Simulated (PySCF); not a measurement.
CAuClO, triplet, geometry from GFN2-xTB (such geometries of metal compounds can be far from the true shape) (the multiplicity is a formal guess) (core potentials on Au); HF/def2-SVP (PySCF).

PySCF was given this input:
```python
from pyscf import gto, scf

mol = gto.M(
    atom='''
Au   -0.061355   -0.164237   -0.125663
Cl   -0.020097    2.000007   -1.036711
O     0.375340   -1.951087    2.201528
C     0.364330   -0.902782    1.656542
''',
    basis='def2-svp',
    ecp={'Au': 'def2-svp'},
    charge=0,
    spin=2,
    verbose=4,
)

mf = scf.ROHF(mol)
mf.kernel()
```

What the program printed (banner, timings and long lists left out):

```
PySCF version 2.14.0

[INPUT] verbose = 4
[INPUT] num. atoms = 4
[INPUT] num. electrons = 50
[INPUT] charge = 0
[INPUT] spin (= nelec alpha-beta = 2S) = 2
[INPUT] symmetry False subgroup None
[INPUT] Mole.unit = angstrom
[INPUT] Symbol           X                Y                Z      unit          X                Y                Z       unit  Magmom
[...]
nuclear repulsion = 179.540928132049
number of shells = 32
number of NR pGTOs = 141
number of NR cGTOs = 78
basis = def2-svp
ecp = {'Au': 'def2-svp'}

******** <class 'pyscf.scf.rohf.ROHF'> ********
method = ROHF
initial guess = minao
damping factor = 0
level_shift factor = 0
DIIS = <class 'pyscf.scf.diis.CDIIS'>
diis_start_cycle = 1
diis_space = 8
diis_damp = 0
SCF conv_tol = 1e-09
SCF conv_tol_grad = None
SCF max_cycles = 50
direct_scf = True
direct_scf_tol = 1e-13
num. doubly occ = 24  num. singly occ = 2
Set gradient conv threshold to 3.16228e-05
init E= -694.770077946552
[...]
cycle= 1 E= -706.060533958613  delta_E= -11.3  |g|= 1.47  |ddm|= 7.24
[...]
cycle= 2 E= -705.320026672559  delta_E= 0.741  |g|=  2.4  |ddm|= 3.26
[...]
cycle= 3 E= -706.66633507836  delta_E= -1.35  |g|= 0.158  |ddm|= 1.85
[...]
cycle= 4 E= -706.675949376074  delta_E= -0.00961  |g|= 0.0943  |ddm|= 0.272
[...]
cycle= 5 E= -706.678725697595  delta_E= -0.00278  |g|= 0.0352  |ddm|= 0.0878
[...]
cycle= 6 E= -706.679684762345  delta_E= -0.000959  |g|= 0.019  |ddm|= 0.0685
[...]
cycle= 7 E= -706.680442297328  delta_E= -0.000758  |g|= 0.0167  |ddm|= 0.0766
[...]
cycle= 8 E= -706.681165037442  delta_E= -0.000723  |g|= 0.0153  |ddm|= 0.0789
[...]
cycle= 9 E= -706.681752794956  delta_E= -0.000588  |g|= 0.0154  |ddm|= 0.0666
[...]
cycle= 10 E= -706.682450220203  delta_E= -0.000697  |g|= 0.0165  |ddm|= 0.0743
[...]
cycle= 11 E= -706.682008828959  delta_E= 0.000441  |g|= 0.0142  |ddm|= 0.0473
[...]
cycle= 12 E= -706.68259011454  delta_E= -0.000581  |g|= 0.0159  |ddm|= 0.0631
[...]
cycle= 13 E= -706.681759461999  delta_E= 0.000831  |g|= 0.0133  |ddm|= 0.0862
[...]
cycle= 14 E= -706.681061391319  delta_E= 0.000698  |g|= 0.0126  |ddm|= 0.0902
[...]
cycle= 15 E= -706.679426196108  delta_E= 0.00164  |g|= 0.0173  |ddm|= 0.19
[...]
cycle= 16 E= -706.679605671253  delta_E= -0.000179  |g|= 0.0164  |ddm|= 0.0306
[...]
cycle= 17 E= -706.682016315972  delta_E= -0.00241  |g|= 0.0113  |ddm|= 0.302
[...]
cycle= 18 E= -706.682358554618  delta_E= -0.000342  |g|= 0.0104  |ddm|= 0.0337
[...]
cycle= 19 E= -706.682184297549  delta_E= 0.000174  |g|= 0.00899  |ddm|= 0.0292
[...]
cycle= 20 E= -706.68201285179  delta_E= 0.000171  |g|= 0.00883  |ddm|= 0.0328
[...]
cycle= 21 E= -706.681713274864  delta_E= 0.0003  |g|= 0.0105  |ddm|= 0.0466
[...]
cycle= 22 E= -706.68262147951  delta_E= -0.000908  |g|= 0.0102  |ddm|= 0.0935
[...]
cycle= 23 E= -706.682077777816  delta_E= 0.000544  |g|= 0.00952  |ddm|= 0.058
[...]
cycle= 24 E= -706.681125795222  delta_E= 0.000952  |g|= 0.0122  |ddm|= 0.0991
[...]
cycle= 25 E= -706.682451134714  delta_E= -0.00133  |g|= 0.0138  |ddm|= 0.151
[...]
cycle= 26 E= -706.68307094658  delta_E= -0.00062  |g|= 0.0145  |ddm|= 0.0615
[...]
cycle= 27 E= -706.679538045154  delta_E= 0.00353  |g|= 0.0246  |ddm|= 0.371
[...]
cycle= 28 E= -706.680404552517  delta_E= -0.000867  |g|= 0.0175  |ddm|= 0.109
[...]
cycle= 29 E= -706.680967988178  delta_E= -0.000563  |g|= 0.0128  |ddm|= 0.0826
[...]
cycle= 30 E= -706.67977135851  delta_E= 0.0012  |g|= 0.0217  |ddm|= 0.125
[...]
cycle= 31 E= -706.679693540164  delta_E= 7.78e-05  |g|= 0.0216  |ddm|= 0.0247
[...]
cycle= 32 E= -706.679590545046  delta_E= 0.000103  |g|= 0.0221  |ddm|= 0.0159
[...]
cycle= 33 E= -706.681380802386  delta_E= -0.00179  |g|= 0.0109  |ddm|= 0.18
[...]
cycle= 34 E= -706.683096544784  delta_E= -0.00172  |g|= 0.0098  |ddm|= 0.191
[...]
cycle= 35 E= -706.680490550911  delta_E= 0.00261  |g|= 0.0137  |ddm|= 0.261
[...]
cycle= 36 E= -706.68032306286  delta_E= 0.000167  |g|= 0.0151  |ddm|= 0.0597
[...]
cycle= 37 E= -706.679681115785  delta_E= 0.000642  |g|= 0.0194  |ddm|= 0.0719
[...]
cycle= 38 E= -706.68029402424  delta_E= -0.000613  |g|= 0.015  |ddm|= 0.0635
[...]
cycle= 39 E= -706.680097602304  delta_E= 0.000196  |g|= 0.0167  |ddm|= 0.0185
[...]
cycle= 40 E= -706.679904765362  delta_E= 0.000193  |g|= 0.0181  |ddm|= 0.0227
[...]
cycle= 41 E= -706.680559146947  delta_E= -0.000654  |g|= 0.0131  |ddm|= 0.0677
[...]
cycle= 42 E= -706.682483365789  delta_E= -0.00192  |g|= 0.0121  |ddm|= 0.206
[...]
cycle= 43 E= -706.683144577562  delta_E= -0.000661  |g|= 0.00969  |ddm|= 0.0753
[...]
cycle= 44 E= -706.680655281374  delta_E= 0.00249  |g|= 0.0126  |ddm|= 0.257
[...]
cycle= 45 E= -706.680529946273  delta_E= 0.000125  |g|= 0.0137  |ddm|= 0.0233
[...]
cycle= 46 E= -706.680261887112  delta_E= 0.000268  |g|= 0.015  |ddm|= 0.0274
[...]
cycle= 47 E= -706.679871787807  delta_E= 0.00039  |g|= 0.0174  |ddm|= 0.0453
[...]
cycle= 48 E= -706.679926773874  delta_E= -5.5e-05  |g|= 0.0175  |ddm|= 0.0114
[...]
cycle= 49 E= -706.679647032301  delta_E= 0.00028  |g|= 0.0194  |ddm|= 0.0289
[...]
cycle= 50 E= -706.680434910009  delta_E= -0.000788  |g|= 0.0141  |ddm|= 0.0953
SCF not converged.
SCF energy = -706.680434910009
```

The run did not converge; its last values are not results.
